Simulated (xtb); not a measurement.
xtb input (GFN1-xTB):

```bash
xtb mol.xyz --gfn 1 --sp --chrg -1 --uhf 1
```
mol.xyz:
```
4

Ga    -0.03948009    -0.00409628     0.01789663
H      1.06030992    -0.38010390     1.15746597
H      0.12278560     1.53990398    -0.47125681
H      0.04078718    -1.03281531    -1.24100463
```

From its output:

```
[ERROR] Program stopped due to fatal error
-3- Single point calculation terminated
-2- xtb_calculator_singlepoint: Electronic structure method terminated
-1- scf: Self consistent charge iterator did not converge
########################################################################
```

Convergence was not reached.
